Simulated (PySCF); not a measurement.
PySCF job for C3H7BO3, SMILES OB1OCC[C@H]1O, M06-2X/def2-TZVP. Geometry: B3LYP-D3(BJ)/def2-SVP. The structure was generated by enumeration; whether it is a known compound was not checked. One conformer was computed; it need not be the lowest.

```python
import numpy as np
from pyscf import gto, scf, dft, lo
from pyscf.data import radii
from pyscf.prop.polarizability import rks as pol

mol = gto.M(
    atom='''
    O     2.14539503    0.04864832    0.03360891
    B     0.82375225   -0.22361491   -0.09317729
    O     0.30488567   -1.48461758   -0.02241964
    C    -1.12606009   -1.42261501   -0.16948544
    C    -1.52766002    0.02392587    0.15155076
    C    -0.32143651    0.85212914   -0.32272571
    O    -0.21946435    2.07918265    0.38125197
    H     2.67936756   -0.74152905    0.19424112
    H    -1.58394227   -2.16550946    0.50072983
    H    -1.38513604   -1.69765889   -1.20735023
    H    -1.61682160    0.16296000    1.24183878
    H    -2.48922335    0.30722000   -0.30403482
    H    -0.42633003    1.03725030   -1.41726553
    H     0.70773347    2.34899459    0.36215962
    ''',
    basis='def2-TZVP',
    charge=0,
    spin=0,
    max_memory=1600,
    verbose=4,
)
mf = dft.RKS(mol, xc='m06-2x').density_fit(auxbasis='def2-universal-jkfit')
mf.grids.level = 4
mf.conv_tol = 1e-10
mf.max_cycle = 100
mf.kernel()
mf.analyze()

# [left out here: the lines that compute and print the populations, bond orders and multipoles]
```

It prints:

```
[...]
MO #255 energy= 22.5416944512716   occ= 0
MO #256 energy= 22.6458605208311   occ= 0
MO #257 energy= 43.7102792214815   occ= 0
MO #258 energy= 44.0460669772653   occ= 0
MO #259 energy= 44.0952542559601   occ= 0
 ** Mulliken pop on meta-lowdin orthogonal AOs  **
 ** Mulliken pop  **
pop of  0 O 1s            1.99998
pop of  0 O 2s            1.55954
pop of  0 O 3s            0.00332
pop of  0 O 4s            0.00087
pop of  0 O 5s            0.00003
pop of  0 O 2px           1.51509
pop of  0 O 2py           1.64873
pop of  0 O 2pz           1.77893
pop of  0 O 3px           0.00421
pop of  0 O 3py           0.00420
pop of  0 O 3pz           0.00266
pop of  0 O 4px           0.00030
pop of  0 O 4py           0.00078
pop of  0 O 4pz           0.00049
pop of  0 O 3dxy          0.00251
pop of  0 O 3dyz          0.00172
pop of  0 O 3dz^2         0.00282
pop of  0 O 3dxz          0.00069
pop of  0 O 3dx2-y2       0.00297
pop of  0 O 4dxy          0.00009
pop of  0 O 4dyz          0.00008
pop of  0 O 4dz^2         0.00027
pop of  0 O 4dxz          0.00006
pop of  0 O 4dx2-y2       0.00016
pop of  0 O 4f-3          0.00012
pop of  0 O 4f-2          0.00007
pop of  0 O 4f-1          0.00018
pop of  0 O 4f+0          0.00016
pop of  0 O 4f+1          0.00022
pop of  0 O 4f+2          0.00006
pop of  0 O 4f+3          0.00049
pop of  1 B 1s            1.99974
pop of  1 B 2s            0.68283
pop of  1 B 3s            0.00668
pop of  1 B 4s            0.00039
pop of  1 B 5s            0.00116
pop of  1 B 2px           0.67195
pop of  1 B 2py           0.67954
pop of  1 B 2pz           0.44120
pop of  1 B 3px           0.00850
pop of  1 B 3py           0.01590
pop of  1 B 3pz           0.00332
pop of  1 B 4px           0.00218
pop of  1 B 4py           0.00139
pop of  1 B 4pz           0.00040
pop of  1 B 3dxy          0.00348
pop of  1 B 3dyz          0.00384
pop of  1 B 3dz^2         0.00171
pop of  1 B 3dxz          0.00488
pop of  1 B 3dx2-y2       0.00192
pop of  1 B 4dxy          0.00071
pop of  1 B 4dyz          0.00033
pop of  1 B 4dz^2         0.00023
pop of  1 B 4dxz          0.00022
pop of  1 B 4dx2-y2       0.00104
pop of  1 B 4f-3          0.00038
pop of  1 B 4f-2          0.00017
pop of  1 B 4f-1          0.00042
pop of  1 B 4f+0          0.00070
pop of  1 B 4f+1          0.00105
pop of  1 B 4f+2          0.00016
pop of  1 B 4f+3          0.00036
pop of  2 O 1s            1.99998
pop of  2 O 2s            1.57155
pop of  2 O 3s            0.00357
pop of  2 O 4s            0.00078
pop of  2 O 5s            0.00002
pop of  2 O 2px           1.36627
pop of  2 O 2py           1.70976
pop of  2 O 2pz           1.74855
pop of  2 O 3px           0.00411
pop of  2 O 3py           0.00339
pop of  2 O 3pz           0.00346
pop of  2 O 4px           0.00021
pop of  2 O 4py           0.00065
pop of  2 O 4pz           0.00063
pop of  2 O 3dxy          0.00169
pop of  2 O 3dyz          0.00218
pop of  2 O 3dz^2         0.00249
pop of  2 O 3dxz          0.00040
pop of  2 O 3dx2-y2       0.00314
pop of  2 O 4dxy          0.00009
pop of  2 O 4dyz          0.00015
pop of  2 O 4dz^2         0.00028
pop of  2 O 4dxz          0.00004
pop of  2 O 4dx2-y2       0.00015
pop of  2 O 4f-3          0.00004
pop of  2 O 4f-2          0.00003
pop of  2 O 4f-1          0.00019
pop of  2 O 4f+0          0.00014
pop of  2 O 4f+1          0.00013
pop of  2 O 4f+2          0.00001
pop of  2 O 4f+3          0.00037
pop of  3 C 1s            1.99995
pop of  3 C 2s            1.00394
pop of  3 C 3s            0.00283
pop of  3 C 4s            0.00061
pop of  3 C 5s            0.00005
pop of  3 C 2px           0.76108
pop of  3 C 2py           1.06299
pop of  3 C 2pz           1.12531
pop of  3 C 3px           0.00518
pop of  3 C 3py           0.00369
pop of  3 C 3pz           0.00280
pop of  3 C 4px           0.00029
pop of  3 C 4py           0.00033
pop of  3 C 4pz           0.00044
pop of  3 C 3dxy          0.00189
pop of  3 C 3dyz          0.00078
pop of  3 C 3dz^2         0.00227
pop of  3 C 3dxz          0.00294
pop of  3 C 3dx2-y2       0.00211
pop of  3 C 4dxy          0.00035
pop of  3 C 4dyz          0.00034
pop of  3 C 4dz^2         0.00020
pop of  3 C 4dxz          0.00006
pop of  3 C 4dx2-y2       0.00015
pop of  3 C 4f-3          0.00010
pop of  3 C 4f-2          0.00012
pop of  3 C 4f-1          0.00036
pop of  3 C 4f+0          0.00041
pop of  3 C 4f+1          0.00029
pop of  3 C 4f+2          0.00008
pop of  3 C 4f+3          0.00036
pop of  4 C 1s            1.99995
pop of  4 C 2s            1.01721
pop of  4 C 3s            0.00186
pop of  4 C 4s            0.00081
pop of  4 C 5s            0.00004
pop of  4 C 2px           1.06584
pop of  4 C 2py           0.99537
pop of  4 C 2pz           1.11329
pop of  4 C 3px           0.00269
pop of  4 C 3py           0.00328
pop of  4 C 3pz           0.00188
pop of  4 C 4px           0.00046
pop of  4 C 4py           0.00031
pop of  4 C 4pz           0.00035
pop of  4 C 3dxy          0.00079
pop of  4 C 3dyz          0.00041
pop of  4 C 3dz^2         0.00150
pop of  4 C 3dxz          0.00095
pop of  4 C 3dx2-y2       0.00100
pop of  4 C 4dxy          0.00031
pop of  4 C 4dyz          0.00017
pop of  4 C 4dz^2         0.00033
pop of  4 C 4dxz          0.00026
pop of  4 C 4dx2-y2       0.00034
pop of  4 C 4f-3          0.00035
pop of  4 C 4f-2          0.00007
pop of  4 C 4f-1          0.00008
pop of  4 C 4f+0          0.00079
pop of  4 C 4f+1          0.00012
pop of  4 C 4f+2          0.00009
pop of  4 C 4f+3          0.00021
pop of  5 C 1s            1.99995
pop of  5 C 2s            0.97322
pop of  5 C 3s            0.00247
pop of  5 C 4s            0.00065
pop of  5 C 5s            0.00007
pop of  5 C 2px           1.10531
pop of  5 C 2py           0.87496
pop of  5 C 2pz           1.02101
pop of  5 C 3px           0.00259
pop of  5 C 3py           0.00501
pop of  5 C 3pz           0.00316
pop of  5 C 4px           0.00052
pop of  5 C 4py           0.00046
pop of  5 C 4pz           0.00044
pop of  5 C 3dxy          0.00199
pop of  5 C 3dyz          0.00237
pop of  5 C 3dz^2         0.00304
pop of  5 C 3dxz          0.00067
pop of  5 C 3dx2-y2       0.00117
pop of  5 C 4dxy          0.00024
pop of  5 C 4dyz          0.00040
pop of  5 C 4dz^2         0.00019
pop of  5 C 4dxz          0.00020
pop of  5 C 4dx2-y2       0.00045
pop of  5 C 4f-3          0.00040
pop of  5 C 4f-2          0.00009
pop of  5 C 4f-1          0.00027
pop of  5 C 4f+0          0.00066
pop of  5 C 4f+1          0.00007
pop of  5 C 4f+2          0.00010
pop of  5 C 4f+3          0.00016
pop of  6 O 1s            1.99998
pop of  6 O 2s            1.63553
pop of  6 O 3s            0.00493
pop of  6 O 4s            0.00053
pop of  6 O 5s            0.00003
pop of  6 O 2px           1.54027
pop of  6 O 2py           1.52061
pop of  6 O 2pz           1.81514
pop of  6 O 3px           0.00412
pop of  6 O 3py           0.00575
pop of  6 O 3pz           0.00744
pop of  6 O 4px           0.00051
pop of  6 O 4py           0.00014
pop of  6 O 4pz           0.00023
pop of  6 O 3dxy          0.00133
pop of  6 O 3dyz          0.00215
pop of  6 O 3dz^2         0.00201
pop of  6 O 3dxz          0.00162
pop of  6 O 3dx2-y2       0.00369
pop of  6 O 4dxy          0.00007
pop of  6 O 4dyz          0.00012
pop of  6 O 4dz^2         0.00011
pop of  6 O 4dxz          0.00010
pop of  6 O 4dx2-y2       0.00011
pop of  6 O 4f-3          0.00024
pop of  6 O 4f-2          0.00007
pop of  6 O 4f-1          0.00012
pop of  6 O 4f+0          0.00012
pop of  6 O 4f+1          0.00019
pop of  6 O 4f+2          0.00009
pop of  6 O 4f+3          0.00012
pop of  7 H 1s            0.62529
pop of  7 H 2s            0.00795
pop of  7 H 3s            0.00576
pop of  7 H 2px           0.00086
pop of  7 H 2py           0.00100
pop of  7 H 2pz           0.00145
pop of  8 H 1s            0.87445
pop of  8 H 2s            0.00487
pop of  8 H 3s            0.00271
pop of  8 H 2px           0.00020
pop of  8 H 2py           0.00049
pop of  8 H 2pz           0.00033
pop of  9 H 1s            0.89013
pop of  9 H 2s            0.00449
pop of  9 H 3s            0.00260
pop of  9 H 2px           0.00019
pop of  9 H 2py           0.00016
pop of  9 H 2pz           0.00080
pop of  10 H 1s           0.87870
pop of  10 H 2s           0.00447
pop of  10 H 3s           0.00249
pop of  10 H 2px          0.00006
pop of  10 H 2py          0.00009
pop of  10 H 2pz          0.00067
pop of  11 H 1s           0.88168
pop of  11 H 2s           0.00396
pop of  11 H 3s           0.00237
pop of  11 H 2px          0.00052
pop of  11 H 2py          0.00015
pop of  11 H 2pz          0.00012
pop of  12 H 1s           0.89832
pop of  12 H 2s           0.00392
pop of  12 H 3s           0.00245
pop of  12 H 2px          0.00014
pop of  12 H 2py          0.00038
pop of  12 H 2pz          0.00075
pop of  13 H 1s           0.64153
pop of  13 H 2s           0.00782
pop of  13 H 3s           0.00551
pop of  13 H 2px          0.00090
pop of  13 H 2py          0.00119
pop of  13 H 2pz          0.00188
 [note: PySCF takes these on meta-Lowdin orbitals]
 ** Mulliken atomic charges  **
charge of    0O =     -0.53183
charge of    1B =      0.46321
charge of    2O =     -0.42447
charge of    3C =      0.01771
charge of    4C =     -0.21108
charge of    5C =     -0.00229
charge of    6O =     -0.54745
charge of    7H =      0.35770
charge of    8H =      0.11694
charge of    9H =      0.10163
charge of   10H =      0.11352
charge of   11H =      0.11120
charge of   12H =      0.09405
charge of   13H =      0.34117
Dipole moment(X, Y, Z, Debye):  0.25905, -1.51871, -0.57501
Mulliken charges [-0.4453  0.2778 -0.3166 -0.0772 -0.291  -0.0165 -0.4729  0.3398  0.13
  0.1323  0.1556  0.1438  0.1158  0.3245] spin [0. 0. 0. 0. 0. 0. 0. 0. 0. 0. 0. 0. 0. 0.]
lowdin charges [ 0.1895 -0.8751  0.3355 -0.241  -0.2198 -0.2791 -0.017   0.2196  0.1278
  0.129   0.151   0.1376  0.1589  0.1831] spin [0. 0. 0. 0. 0. 0. 0. 0. 0. 0. 0. 0. 0. 0.]
meta_lowdin charges [-0.5318  0.4632 -0.4245  0.0177 -0.2111 -0.0023 -0.5475  0.3577  0.1169
  0.1016  0.1135  0.1112  0.094   0.3412] spin [0. 0. 0. 0. 0. 0. 0. 0. 0. 0. 0. 0. 0. 0.]
IAO charges [-0.5638  0.5326 -0.4502 -0.0381 -0.2705 -0.0646 -0.5661  0.3759  0.1477
  0.1308  0.1437  0.1414  0.1213  0.3599] spin [0. 0. 0. 0. 0. 0. 0. 0. 0. 0. 0. 0. 0. 0.]
bond order O1-B2: Mayer 1.343, Wiberg (Lowdin) 2.004
bond order B2-O3: Mayer 1.266, Wiberg (Lowdin) 1.815
bond order B2-C4: Mayer 0.025, Wiberg (Lowdin) 0.282
bond order O3-C4: Mayer 0.899, Wiberg (Lowdin) 1.302
bond order B2-C5: Mayer 0.012, Wiberg (Lowdin) 0.237
bond order O3-C5: Mayer 0.000, Wiberg (Lowdin) 0.104
bond order C4-C5: Mayer 0.941, Wiberg (Lowdin) 1.194
bond order B2-C6: Mayer 1.021, Wiberg (Lowdin) 1.079
bond order O3-C6: Mayer -0.006, Wiberg (Lowdin) 0.107
bond order C4-C6: Mayer -0.004, Wiberg (Lowdin) 0.158
bond order C5-C6: Mayer 0.909, Wiberg (Lowdin) 1.129
bond order B2-O7: Mayer 0.029, Wiberg (Lowdin) 0.139
bond order C5-O7: Mayer -0.071, Wiberg (Lowdin) 0.100
bond order C6-O7: Mayer 1.022, Wiberg (Lowdin) 1.532
bond order O1-H8: Mayer 0.863, Wiberg (Lowdin) 0.935
bond order B2-H8: Mayer 0.027, Wiberg (Lowdin) 0.150
bond order C4-H9: Mayer 0.975, Wiberg (Lowdin) 0.887
bond order C4-H10: Mayer 0.972, Wiberg (Lowdin) 0.879
bond order C5-H11: Mayer 0.970, Wiberg (Lowdin) 0.835
bond order C5-H12: Mayer 0.973, Wiberg (Lowdin) 0.858
bond order B2-H13: Mayer 0.006, Wiberg (Lowdin) 0.116
bond order C6-H13: Mayer 0.962, Wiberg (Lowdin) 0.787
bond order O7-H14: Mayer 0.890, Wiberg (Lowdin) 1.012
dipole / D [ 0.259  -1.5187 -0.575 ] traceless quadrupole (Buckingham) / D A [[ 5.9643  3.0609  2.306 ]
 [ 3.0609 -5.8561 -1.9198]
 [ 2.306  -1.9198 -0.1083]]
ESP charges [-0.7285  0.4866 -0.4369 -0.0021 -0.2563  0.4229 -0.7185  0.4717  0.1003
  0.0745  0.1183  0.0823 -0.0374  0.4232]
Isotropic polarizability 56.0716664443
Polarizability anisotropy 13.7147393301
```

The run converged. Polarizabilities are in bohr³. The anisotropy PySCF prints uses only the diagonal elements of the tensor in this frame; the off-diagonal elements (xy 3.53, xz 0.86, yz 1.22) are left out, so the true, rotation-invariant anisotropy is larger.

Cost: about 8 core-minutes (a rough figure).
